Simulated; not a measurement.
Born–Oppenheimer molecular dynamics of CH7BFNOSi (13 atoms, charge 0, multiplicity 1). It starts from a relaxed structure.

These are results of an electronic-structure code, RKS PBE-D4/STO-3G, not measurements.

```yaml
ensemble: NVE (velocity Verlet)
time_step: 0.5 fs
steps_asked: 194
starting_velocities_drawn_for: 200 K
masses: H 2.014 u
seed: 407154
```

Frames 2.5 fs apart, positions in Å.

Velocities at 10 fs (Å/ps):

```
C 2.74 0.64 -0.14
B 1.68 -1.02 -0.16
O -2.05 0.74 1.10
Si -0.67 -0.65 -0.05
N -2.99 -1.59 1.16
F 1.94 3.45 -0.65
H 1.62 1.92 5.10
H 0.03 -2.91 -1.77
H 2.75 -4.98 -2.86
H -5.29 -0.93 -5.46
H 2.54 -6.32 1.66
H -4.18 1.49 -5.41
H 5.23 -4.88 0.36
```

```xyz
13
Properties=species:S:1:pos:R:3 time_fs=10 energy_less_start_eV=0.216 T=49
C -0.600 -2.500 -0.191
B -0.272 -1.048 0.436
O -0.426 0.059 -0.316
Si -0.052 1.599 0.256
N 1.419 2.072 -0.592
F -1.339 2.507 -0.151
H -1.408 -2.931 0.481
H -1.024 -2.524 -1.246
H 0.255 -3.242 -0.134
H 0.005 -0.917 1.574
H 0.297 1.547 1.681
H 1.817 2.933 -0.185
H 1.351 2.205 -1.609
13
Properties=species:S:1:pos:R:3 time_fs=12.5 energy_less_start_eV=0.186 T=69
C -0.595 -2.500 -0.191
B -0.268 -1.052 0.433
O -0.432 0.058 -0.314
Si -0.052 1.599 0.257
N 1.411 2.066 -0.587
F -1.335 2.516 -0.153
H -1.395 -2.924 0.485
H -1.015 -2.527 -1.236
H 0.253 -3.243 -0.141
H -0.005 -0.924 1.567
H 0.300 1.536 1.685
H 1.814 2.947 -0.196
H 1.361 2.196 -1.621
13
Properties=species:S:1:pos:R:3 time_fs=15 energy_less_start_eV=0.154 T=92
C -0.592 -2.502 -0.189
B -0.267 -1.057 0.427
O -0.439 0.054 -0.317
Si -0.050 1.599 0.258
N 1.403 2.059 -0.580
F -1.333 2.526 -0.154
H -1.369 -2.917 0.475
H -0.994 -2.522 -1.207
H 0.239 -3.224 -0.149
H -0.005 -0.940 1.577
H 0.295 1.533 1.686
H 1.817 2.967 -0.206
H 1.365 2.188 -1.641
13
Properties=species:S:1:pos:R:3 time_fs=17.5 energy_less_start_eV=0.173 T=79
C -0.590 -2.502 -0.184
B -0.267 -1.064 0.418
O -0.447 0.046 -0.322
Si -0.047 1.601 0.260
N 1.398 2.055 -0.576
F -1.331 2.536 -0.155
H -1.349 -2.917 0.466
H -0.975 -2.510 -1.188
H 0.234 -3.203 -0.153
H 0.001 -0.964 1.590
H 0.285 1.538 1.685
H 1.817 2.973 -0.222
H 1.361 2.176 -1.640
13
Properties=species:S:1:pos:R:3 time_fs=20 energy_less_start_eV=0.107 T=125
C -0.587 -2.498 -0.176
B -0.267 -1.071 0.413
O -0.455 0.036 -0.330
Si -0.045 1.604 0.262
N 1.398 2.055 -0.575
F -1.331 2.546 -0.155
H -1.351 -2.934 0.471
H -0.967 -2.493 -1.199
H 0.254 -3.193 -0.152
H 0.011 -0.993 1.592
H 0.269 1.552 1.686
H 1.812 2.960 -0.240
H 1.349 2.159 -1.616
13
Properties=species:S:1:pos:R:3 time_fs=22.5 energy_less_start_eV=0.104 T=128
C -0.584 -2.493 -0.168
B -0.267 -1.077 0.414
O -0.463 0.025 -0.339
Si -0.043 1.607 0.265
N 1.401 2.057 -0.575
F -1.330 2.555 -0.155
H -1.365 -2.963 0.483
H -0.965 -2.474 -1.223
H 0.290 -3.190 -0.148
H 0.025 -1.023 1.577
H 0.249 1.572 1.692
H 1.809 2.946 -0.254
H 1.330 2.136 -1.597
13
Properties=species:S:1:pos:R:3 time_fs=25 energy_less_start_eV=0.118 T=118
C -0.583 -2.492 -0.164
B -0.268 -1.082 0.419
O -0.470 0.016 -0.350
Si -0.042 1.609 0.267
N 1.405 2.056 -0.573
F -1.329 2.563 -0.154
H -1.373 -2.990 0.484
H -0.960 -2.456 -1.231
H 0.320 -3.177 -0.140
H 0.043 -1.047 1.553
H 0.228 1.598 1.703
H 1.820 2.953 -0.257
H 1.306 2.114 -1.606
13
Properties=species:S:1:pos:R:3 time_fs=27.5 energy_less_start_eV=0.104 T=127
C -0.585 -2.498 -0.164
B -0.270 -1.084 0.424
O -0.476 0.008 -0.360
Si -0.043 1.611 0.270
N 1.411 2.053 -0.571
F -1.327 2.570 -0.152
H -1.363 -3.009 0.467
H -0.947 -2.443 -1.214
H 0.330 -3.148 -0.132
H 0.069 -1.062 1.538
H 0.205 1.626 1.717
H 1.839 2.972 -0.255
H 1.282 2.093 -1.629
13
Properties=species:S:1:pos:R:3 time_fs=30 energy_less_start_eV=0.126 T=112
C -0.587 -2.508 -0.165
B -0.274 -1.085 0.428
O -0.481 0.002 -0.368
Si -0.045 1.613 0.272
N 1.417 2.051 -0.571
F -1.325 2.576 -0.150
H -1.341 -3.023 0.438
H -0.933 -2.438 -1.190
H 0.326 -3.113 -0.125
H 0.105 -1.064 1.542
H 0.182 1.656 1.729
H 1.853 2.981 -0.262
H 1.263 2.078 -1.634
13
Properties=species:S:1:pos:R:3 time_fs=32.5 energy_less_start_eV=0.144 T=99
C -0.589 -2.516 -0.166
B -0.279 -1.084 0.431
O -0.485 -0.001 -0.374
Si -0.049 1.613 0.274
N 1.426 2.050 -0.574
F -1.323 2.581 -0.148
H -1.328 -3.045 0.415
H -0.926 -2.440 -1.187
H 0.329 -3.087 -0.120
H 0.147 -1.053 1.554
H 0.158 1.683 1.733
H 1.855 2.970 -0.281
H 1.255 2.071 -1.614
13
Properties=species:S:1:pos:R:3 time_fs=35 energy_less_start_eV=0.137 T=104
C -0.589 -2.518 -0.166
B -0.283 -1.083 0.435
O -0.487 -0.002 -0.377
Si -0.053 1.614 0.276
N 1.434 2.047 -0.576
F -1.320 2.584 -0.145
H -1.335 -3.081 0.408
H -0.927 -2.449 -1.211
H 0.351 -3.082 -0.119
H 0.185 -1.030 1.557
H 0.136 1.707 1.731
H 1.852 2.956 -0.307
H 1.254 2.073 -1.593
13
Properties=species:S:1:pos:R:3 time_fs=37.5 energy_less_start_eV=0.150 T=95
C -0.589 -2.517 -0.166
B -0.287 -1.080 0.440
O -0.488 0.000 -0.376
Si -0.058 1.614 0.277
N 1.440 2.040 -0.575
F -1.317 2.587 -0.143
H -1.347 -3.121 0.408
H -0.928 -2.464 -1.239
H 0.380 -3.088 -0.122
H 0.212 -1.000 1.541
H 0.116 1.724 1.725
H 1.853 2.959 -0.328
H 1.257 2.081 -1.597
```

Of the whole run (97 fs, mean temperature of the second half 105 K): The conserved energy stayed within 0.08 meV per atom of its start (net change 0.072 meV per atom), so the integration is sound. Over the second half the temperature averaged 0.52 of the 200 K drawn at the start: a run that starts near a minimum puts about half its kinetic energy into the potential. A run of 0.097 ps of so small a system gives no equilibrium averages. Limits of this set-up: minimal basis.

The run took 4.3 min on 1 thread of Intel(R) Xeon(R) 6975P-C (Granite Rapids) (shared host), peak memory 0.11 GiB.
